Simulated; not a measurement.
The input (input.yaml):

```yaml
crystal:
  lattice:
    - [5.52, 0.0, 0.0]
    - [-4.14, 7.17069, 0.0]
    - [0.0, 0.0, 4.4574]
  atoms:
    - { symbol: Re, position: [0.0, 0.0, 0.0] }
    - { symbol: Re, position: [0.16666667, 0.22222223, 0.5] }
    - { symbol: Re, position: [1.0e-08, 0.33333335, 0.0] }
    - { symbol: Re, position: [0.16666669, 0.55555558, 0.5] }
    - { symbol: Re, position: [2.0e-08, 0.6666667, 0.0] }
    - { symbol: Re, position: [0.1666667, 0.88888893, 0.5] }
    - { symbol: Re, position: [0.5, 0.0, 0.0] }
    - { symbol: Re, position: [0.66666667, 0.22222223, 0.5] }
    - { symbol: Re, position: [0.50000001, 0.33333335, 0.0] }
    - { symbol: Re, position: [0.66666669, 0.55555558, 0.5] }
    - { symbol: Re, position: [0.50000002, 0.6666667, 0.0] }
    - { symbol: Re, position: [0.6666667, 0.88888893, 0.5] }
    - { symbol: Re, position: [0.33862208, 0.44447786, -0.23579827] }
basis:
  ecutwfc: 420.0
kpoints:
  mp_grid: { grid: [4, 3, 4] }
hamiltonian:
  xc: pbe
scf:
  occupations: { method: gaussian, width: 0.05 }
  lower_state_search: "off"
relax:
  f_tol: 0.03
  max_steps: 60
  adjacent_minimum: "off"
```

Run as:

```bash
$ dft run input.yaml --threads 4 --pin off --max-ram 10240MiB --backend cpu --events-out ev --progress --plain --runs-dir out
```

Hardware: 4 threads of Intel(R) Xeon(R) Platinum 8488C (Sapphire Rapids), on a shared host.

Q: Roughly how long does this run take, and how much memory?

A: 100 s, with a peak of 0.97 GiB, for 16 ionic steps.
